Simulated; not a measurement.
GaMe2(PH2) (C2H8GaP): single points at one geometry.

```yaml
crystal:
  periodic: [false, false, false]
  atoms:
    - {symbol: Ga, position_ang: [-0.068490, -0.084901, 0.106461]}
    - {symbol: C, position_ang: [1.899167, 0.009693, 0.194361]}
    - {symbol: H, position_ang: [2.361475, -0.763271, -0.439380]}
    - {symbol: H, position_ang: [2.227973, -0.185149, 1.229003]}
    - {symbol: H, position_ang: [2.286737, 0.993938, -0.107886]}
    - {symbol: C, position_ang: [-1.184724, 1.517339, -0.159926]}
    - {symbol: H, position_ang: [-0.907835, 2.017996, -1.102325]}
    - {symbol: H, position_ang: [-0.995615, 2.238819, 0.652643]}
    - {symbol: H, position_ang: [-2.261022, 1.296013, -0.184963]}
    - {symbol: P, position_ang: [-1.092735, -2.130523, 0.542669]}
    - {symbol: H, position_ang: [-2.076641, -2.003736, -0.485363]}
    - {symbol: H, position_ang: [-0.188270, -2.906218, -0.245295]}
basis:
  gaussian: {orbitals: def2-TZVP, initial_orbitals: start.molden}
hamiltonian: {xc: {name: PBE-QIDH}}
scf: {omitted_lower_state_checks: [starts]}
```

The file start.molden holds the orbitals of an earlier run on this structure, at another level or in another basis.

```sh
$ dft run in.yaml --threads 4 --pin off --events-out ev --progress --plain --max-ram 3916MiB
```

It prints (some lines left out):

```
Functional definition: PBE-QIDH
1330 factors; integrals over basis functions are off by at most 1.2e-3 eV
mean field evaluation 1: about -63839.8172 eV, gradient 2.0e1 eV
mean field evaluation 2: about -63840.1385 eV, gradient 4.3e-1 eV
mean field evaluation 4: about -63840.2249 eV, gradient 1.9e-3 eV
mean field evaluation 8: about -63840.2249 eV, gradient 1.0e-6 eV
mean field -63840.22488698 eV, -2346.0849921378 hartree, gradient 3.3e-6 eV, S^2 0.000000; 0 other end points of the search recorded, 0 dependent functions left out
16 core orbitals not correlated: weight in the atoms' cores, before any rotation towards them, 1.000 or more for the frozen orbitals, at most 0.000 for the correlated occupied ones
reference -63840.22490090 eV, -2346.0849926494 hartree; 17, 17 occupied and 162, 162 virtual orbitals, 1330 factors
second order -22.46836739 eV of doubles, -0.00000000 eV of singles
Total energy: -63847.71435669 eV, -2346.3602250734 hartree
Checks for a lower state left out: starts
```

Hardware: 4 threads of Arm Neoverse V2 on a shared host. Wall time 4.5 s.

The first input with `gaussian: {orbitals: 6-31G}`, `hamiltonian: {xc: hf}`, `output: {orbitals: {seedname: orbitals}}` (abridged; 0.45 s):

```
Functional definition: HF
mean field -63782.90540137 eV, -2343.9785398944 hartree, gradient 1.4e-5 eV, S^2 0.000000
Total energy: -63782.90540137 eV, -2343.9785398944 hartree
Checks for a lower state left out: starts
```

First input, but with `hamiltonian: {xc: {name: BLYP}, dispersion: d4}`, `output: {orbitals: {seedname: orbitals}}` (abridged; 1.8 s):

```
Functional definition: BLYP
mean field -63873.17265963 eV, -2347.2958004500 hartree, gradient 2.1e-5 eV, S^2 0.000000
Total energy: -63873.69876015 eV, -2347.3151342876 hartree
Checks for a lower state left out: starts
```

First input, but with `hamiltonian: {xc: {name: r2SCAN0}, dispersion: d4}`, `output: {orbitals: {seedname: orbitals}}` (abridged; 4.4 s):

```
Functional definition: r2SCAN0
mean field -63869.50766303 eV, -2347.1611143090 hartree, gradient 2.0e-5 eV, S^2 0.000000
Total energy: -63869.58216908 eV, -2347.1638523560 hartree
Checks for a lower state left out: starts
```

First input, but with `gaussian: {orbitals: def2-SVP, initial_orbitals: start.molden}`, `hamiltonian: {xc: pbe, dispersion: d4}`, `output: {orbitals: {seedname: orbitals}}` (abridged; 0.95 s):

```
Functional definition: PBE
mean field -63844.87229718 eV, -2346.2557813125 hartree, gradient 2.3e-5 eV, S^2 0.000000
Total energy: -63845.11958245 eV, -2346.2648688787 hartree
Checks for a lower state left out: starts
```

First input, but with `hamiltonian: {xc: r2scan, dispersion: d4}`, `output: {orbitals: {seedname: orbitals}}` (abridged; 3.5 s):

```
Functional definition: r2SCAN
mean field -63870.50193047 eV, -2347.1976529636 hartree, gradient 1.3e-5 eV, S^2 0.000000
Total energy: -63870.56423424 eV, -2347.1999425850 hartree
Checks for a lower state left out: starts
```

First input, but with `hamiltonian: {xc: pbe0, dispersion: d4}`, `output: {orbitals: {seedname: orbitals}}` (abridged; 2.6 s):

```
Functional definition: PBE0
mean field -63859.74247838 eV, -2346.8022503922 hartree, gradient 9.4e-6 eV, S^2 0.000000
Total energy: -63859.95476599 eV, -2346.8100518180 hartree
Checks for a lower state left out: starts
```

Geometry: PBE0-D4/def2-SVP.

The 6-31G sets use Cartesian d functions. Correlated methods freeze 16 core orbitals; core or outer-core shells of Ga are correlated, in sets that lack core-valence functions.
